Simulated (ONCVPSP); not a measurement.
neptunium, ONCV: configuration errors across variants

| Quantity | Value |
| --- | --- |
| Element | Np |
| Generator | ONCVPSP 4.0.1 |
| Type | optimised norm-conserving Vanderbilt (ONCV) |
| Functional | PBE |
| Relativity | scalar-relativistic |
| Frozen core | [Xe] 4f14 5d10 |
| Valence charge | 15 |
| Reference configuration | 5f4 6s2 6p6 6d1 7s1.5 (charge +0.5) |
| Partial waves | 6s+7s: rc 2.75 bohr, ncon 4, nbas 8, qcut 4.2 1/bohr, 2 projectors; 6p: rc 1.95 bohr, ncon 4, nbas 7, qcut 3.6 1/bohr, 2 projectors, debl 2.3 Ha; 6d: rc 2.95 bohr, ncon 4, nbas 8, qcut 2.9 1/bohr, 1 projector; 5f: rc 1.30 bohr, ncon 4, nbas 9, qcut 7.8 1/bohr, 2 projectors, debl 1.7 Ha |
| Local potential | polynomial inside 1.15 bohr (lpopt 1, dvloc0 0 Ha) |
| Core correction | Teter function fitted to the true core (icmod 2), fcfact 0.7 |

All-electron excitation energies from the reference (eV): (1) 5f4 6s2 6p6 6d1 7s2 -2.765; (2) 5f4 6s2 6p6 6d1 7s1 4.052; (3) 5f4 6s2 6p6 6d1 7s0 16.306; (4) 5f5 6s2 6p6 6d0 7s2 -3.747.

1 further variants failed, have other tests or too few solved ones, and are left out.

A true bound ghost makes a file unfit for plane-wave use even where its test errors are small: the radial tests pick states by their node count and pass the ghost by.

Errors AE − PS in meV (a dash: test not solved or not reliable):

| change | (1) | (2) | (3) | (4) | bound ghosts | GHOST(+) flags above zero |
| --- | --- | --- | --- | --- | --- | --- |
| base | +1.5 | -2.6 | -13 | -91 | s | p, d |
| local potential polynomial inside 1.15 bohr (lpopt 1, dvloc0 3.5 Ha) | – | – | – | – | s | p, d |
| core correction Teter function fitted to the true core (icmod 2), fcfact 0.2 | +1.5 | -2.6 | -13 | -88 | s | p, d |
| s: qcut 3.8; p: qcut 3.3; d: qcut 2.6; f: qcut 7 | +1.4 | -2.7 | -14 | -95 | s | p, d |
| local potential polynomial inside 1.25 bohr (lpopt 5, dvloc0 6 Ha) | +1.5 | -2.5 | -12 | -87 | s | p |

(1) Give the same row for: s: nproj 3.

## Answers

(1) +1.5, -2.5, -12, -88; bound ghosts: s; GHOST(+) flags above zero: p, d.

Run times: 6 timed runs behind this took 5.8 to 8.2 s of wall time each (median 7.4 s), on one thread (processor not recorded).
